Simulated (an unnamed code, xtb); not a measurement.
One start, two levels: trichloroethylene (intended: SMILES ClC=C(Cl)Cl), torsions set: Cl1-C2-C3-Cl4 = 0 deg.

```xyz
6

Cl    -1.0128     1.5728    -1.0222
C      0.1841     0.4501    -0.5399
C     -0.0194    -0.4315     0.4350
Cl    -1.4787    -0.5576     1.3201
Cl     1.2117    -1.5403     0.8872
H      1.1151     0.5065    -1.0802
```
Charge 0, spin multiplicity 1.

With GFN2-xTB in xtb 6.7.1 the first stationary point (minimum) lies 0.00 kcal/mol below the start; the intended bonds are there; point group Cs.

Q: What does B3LYP (VWN5)-D3(BJ)/def2-TZVP, restricted as run in the unnamed code give from the same start?

A: The same connectivity: the first stationary point (minimum) lies 0.19 kcal/mol below the start; the intended bonds are there; point group Cs.
Distances (Å): Cl1–C2 1.718, C2–C3 1.329, C2–H6 1.079, C3–Cl4 1.717, C3–Cl5 1.730; angles (°): Cl1–C2–C3 124.0, Cl1–C2–H6 115.1, C3–C2–H6 120.8, C2–C3–Cl4 124.3, C2–C3–Cl5 120.0, Cl4–C3–Cl5 115.6.  Bonds are judged by distance (1.2 times the sum of covalent radii, 1.32 for bridging hydrogen, 1.5 where pieces are held stiffly; atoms across a flat four-ring of two O, N, S or halogen bridges, and doubly bridged s-block atoms, are not joined).
